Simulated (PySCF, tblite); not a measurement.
Isomers of C6H7F2NSi, one GFN2-xTB conformer each. Single-point energies are computed at PBE0/pcSseg-1 (PySCF, gas phase, no added dispersion term), electronic only.

**Question.** Rank them by PBE0/pcSseg-1 energy, lowest first (kcal/mol).
A. `[CH2:1]=[C:2]1[CH2:3][C@@:4]([C:5]#[N:6])([CH:7]([F:8])[F:9])[SiH2:10]1` with C3–C4–C7–F8 52°
B. `[CH:1]#[C:2][CH2:3][Si@:4]([CH3:5])([C:6]#[N:7])[CH:8]([F:9])[F:10]` with C2–C3–Si4–C5 55°, C3–Si4–C8–F9 -170°

**Answer.** A (0.0), B (1.7).

As drawn, the lower has a four-membered ring and a C=C bond outside aromatic rings, which the higher lacks; the higher has a C≡C bond, which the lower lacks. Neighbours under 2.5 kcal/mol apart (C=C1C[C@@](C#N)(C(F)F)[SiH2]1 and C#CC[Si@](C)(C#N)C(F)F) can change places with a better method, another conformer or zero-point energy. GFN2-xTB itself gives, in the same order: 0.0, 39.7. Both levels put the same isomer lowest.

**Question.** Which frontier levels, dipoles and rotational constants go with these structures?

**Answer.** 
```tsv
SMILES	HOMO (eV, PBE0/pcSseg-1)	LUMO (eV)	dipole (D)	A, B, C (MHz)
C=C1C[C@@](C#N)(C(F)F)[SiH2]1	-8.14	-1.17	4.04	1517, 990.1, 791.0
C#CC[Si@](C)(C#N)C(F)F	-7.99	-0.64	2.99	1433, 775.8, 627.1
```

**Question.** What happens when harmonic zero-point energies from GFN2-xTB frequencies are added?

**Answer.** 
```json
{"SMILES": "C=C1C[C@@](C#N)(C(F)F)[SiH2]1", "ZPE (kcal/mol)": "70.4", "electronic (kcal/mol)": "0.0", "with ZPE (kcal/mol)": "0.0"}
{"SMILES": "C#CC[Si@](C)(C#N)C(F)F", "ZPE (kcal/mol)": "70.3", "electronic (kcal/mol)": "1.7", "with ZPE (kcal/mol)": "1.7"}
```

The zero-point energies span 0.1 kcal/mol. The order is unchanged.

**Question.** As an exercise, what shares would exp(−E/RT) give at 2000 K from these electronic energies alone (no entropy, no degeneracies)?

**Answer.** RT = 3.974 kcal/mol: C=C1C[C@@](C#N)(C(F)F)[SiH2]1 60.5 %, C#CC[Si@](C)(C#N)C(F)F 39.5 %.

Wall time of the runs with 17 atoms in the input: PBE0/pcSseg-1 NMR shielding in PySCF (2 runs), 77 to 78 s each. They ran on one thread of Arm Neoverse N1. The times give a sense of scale. The hosts were shared, so the times are rough.
